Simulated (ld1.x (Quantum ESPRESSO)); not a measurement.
# Which setting gave this result? (Am, TM)

Base potential:

americium, norm-conserving Troullier–Martins (Kleinman–Bylander form), made with ld1.x (Quantum ESPRESSO) 7.5 (LDA (PZ), scalar-relativistic). Core [Rn], reference 5f7 6d0 7s1 7p1. Waves: 7p (bound): rc 4.20 bohr; 6d (bound, empty): rc 3.90 bohr; 5f (bound): rc 1.45 bohr; 7s (bound): rc 3.30 bohr. Local part: the s channel. Core correction: Bessel-smoothed model core inside 0.70 bohr.

Cutoffs, loose and tight: the cutoffs (Ry, on a coarse ladder) from which the occupation-weighted sum of valence levels, in a spherical-Bessel basis at the reference potential, stays within 10 and 1 mRy of its value at 400 Ry. They do not see the model core or the augmentation charge, which bear on the density cutoff. Test errors are all-electron minus pseudo excitation energies from the reference, over the configurations 5f7 6d0 7s2 7p0; 5f7 6d0 7s1 7p0; 5f7 6d0 7s0 7p0; 5f5 6d0 7s0 7p0; 5f8 6d0 7s0 7p0; 5f7 6d0 7s1.5 7p0; 5f7 6d0.5 7s1.5 7p0 (two spin-polarised tests are not counted in the largest error); variants that change the core or the reference have their own tests. The largest error is taken over the tests solved by every variant that gives reliable tests at all, those not shown here included: 5f5 6d0 7s0 7p0; 5f7 6d0 7s0 7p0; 5f7 6d0.5 7s1.5 7p0.

Only the f radius is moved (2 further runs of the sweep failed or gave no value and are left out):

```tsv
f radius (bohr)	cutoff, loose	cutoff, tight	bound ghosts	largest test error (meV)
0.98	200 Ry	230 Ry	none	-4769
1.28	140 Ry	160 Ry	none	-4757
1.46	120 Ry	140 Ry	none	-4719
1.96	90 Ry	120 Ry	none	-4350
2.14	80 Ry	110 Ry	none	-4064
```

Question: One more run gave cutoff, loose: 100 Ry; cutoff, tight: 120 Ry; bound ghosts: none; largest test error (meV): -4499. Which value of the f radius was used?

Answer: 1.82 bohr. The loose cutoff moves one way along this sweep, from 200 Ry at 0.98 to 80 Ry at 2.14 bohr, which places the run between 1.46 and 1.96 bohr.

Cost: 7 timed runs behind this needed 3.1 to 3.4 s of wall time each (median 3.1 s), on one thread (processor not recorded).
